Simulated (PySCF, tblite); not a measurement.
Isomers of C4H5F3SSi. All values are computed: GFN2-xTB (tblite) harmonic vibrations without scaling, gas phase. Errors from tens to a few hundred cm⁻¹ against measured bands are possible. Modes of hydrogen on silicon and sulfur can be 10 to 20 % off. One conformer each.

Electronic energies: PBE0/pcSseg-1 single points on the GFN2-xTB geometries (PySCF, gas phase).

```json
{"SMILES": "CC#C[Si@@H](S)C(F)(F)F", "electronic energy, lowest = 0 (kJ/mol)": "48.0"}
{"SMILES": "FC(F)(F)CC1=C[SiH2]S1", "electronic energy, lowest = 0 (kJ/mol)": "0.0"}
{"SMILES": "FC(F)=C(F)S[C@H]1C[SiH2]1", "electronic energy, lowest = 0 (kJ/mol)": "282.5"}
```

How do GFN2-xTB zero-point energies change the relative energies?

```csv
SMILES,ZPE (kJ/mol),of it from modes above 1550 cm⁻¹,electronic (kJ/mol),"with ZPE, lowest = 0 (kJ/mol)",lowest mode (cm⁻¹),rings
FC(F)(F)CC1=C[SiH2]S1,209.7,91.7,0.0,0.0,30,1
CC#C[Si@@H](S)C(F)(F)F,201.3,96.7,48.0,39.6,19i,0
FC(F)=C(F)S[C@H]1C[SiH2]1,204.7,93.8,282.5,277.5,34,1
```

The zero-point energies span 8.4 kJ/mol, from `CC#C[Si@@H](S)C(F)(F)F` to `FC(F)(F)CC1=C[SiH2]S1`. Slightly imaginary modes are left out of the zero-point energy: `CC#C[Si@@H](S)C(F)(F)F` 19.3i cm⁻¹. The order is unchanged.

And how do the electronic energies of GFN2-xTB itself compare?

`FC(F)(F)CC1=C[SiH2]S1` 0.0; `CC#C[Si@@H](S)C(F)(F)F` 84.2; `FC(F)=C(F)S[C@H]1C[SiH2]1` 254.6 kJ/mol, lowest = 0. Against the energies above, taken from the same isomer `FC(F)(F)CC1=C[SiH2]S1`, the largest difference is 36.2 kJ/mol.

Wall times with 14 atoms in the input: PBE0/pcSseg-1 NMR shielding in PySCF (3 runs), 51 to 65 s each. They ran on one thread of Arm Neoverse N1. The times give a sense of scale. The hosts were shared, so the times are rough.
